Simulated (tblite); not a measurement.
Start geometry of `CC1(C)C[C@@H]1C(=O)Cl` from a force field or distance geometry (Å):
```
atom  x, y, z in Å
C1    -1.2792    0.0974    1.0886
C2    -0.3482   -0.0183   -0.0897
C3    -0.8384    0.6228   -1.3394
C4     0.4428   -1.2971   -0.2145
C5     1.1634   -0.0247    0.1615
C6     1.7394    0.1693    1.5118
O7     2.1061   -0.7900    2.1752
Cl8    1.8427    1.8471    1.9578
H9    -2.2640   -0.3135    0.8296
H10   -1.4232    1.1511    1.3674
H11   -0.9338   -0.4403    1.9717
H12   -1.8066    0.1809   -1.6424
H13   -0.1506    0.5073   -2.1647
H14   -0.9944    1.6983   -1.1861
H15    0.6119   -1.7108   -1.1915
H16    0.3313   -2.0640    0.5736
H17    1.7938    0.3966   -0.6255
```

Task: What comes out of this run: tblite 0.8.0, GFN2-xTB geometry optimisation, gas phase?

Result: 
```
atom  x, y, z in Å
C1    -1.3284   -0.0111    1.0852
C2    -0.3764   -0.0722   -0.0833
C3    -0.8901    0.6217   -1.3236
C4     0.5057   -1.2548   -0.2424
C5     1.1341    0.0677    0.1652
C6     1.6410    0.1979    1.5208
O7     1.3555   -0.4154    2.4983
Cl8    2.8573    1.4987    1.6374
H9    -2.2511   -0.5295    0.8296
H10   -1.5705    1.0231    1.3242
H11   -0.9032   -0.4808    1.9672
H12   -1.8373    0.1787   -1.6266
H13   -0.1878    0.5273   -2.1480
H14   -1.0567    1.6795   -1.1280
H15    0.7387   -1.6195   -1.2313
H16    0.4743   -2.0186    0.5199
H17    1.6880    0.6192   -0.5814
```

The energy falls by 32.1 kJ/mol over 85 L-BFGS steps, the largest force on an atom goes from 2.83 to 0.007 eV/Å, and the atoms move by 0.370 Å rms after alignment. The bond that changes most is C6–Cl8 (ends: acyl halide carbon; chlorine bonded to C), which lengthens by 0.046 Å. Bonds longer at the end by more than 0.005 Å: 5 of 17; shorter: 9. Among the angles that change most is C5–C6–O7, from 120.6° to 129.6°. Among the dihedrals that turn most is H17–C5–C6–O7, from -114° to -169°. Rotational constants go from 2622, 1202, 1033 to 3009, 1056, 956.6 MHz. The orientation of the end geometry is arbitrary; only internal coordinates are fixed.

Hardware: Arm Neoverse V1, one thread, no GPU, shared host with 32 logical CPUs at a one-minute load of 10. Cost: 0.61 s wall.

Its GFN2-xTB frequencies are all real (lowest 53 cm⁻¹). The numbers are those of one conformer. 3 starts were optimised and ended at 0.00, 0.00 and 1.62 kcal/mol (GFN2-xTB); the lowest of these is shown.

These are computed values.
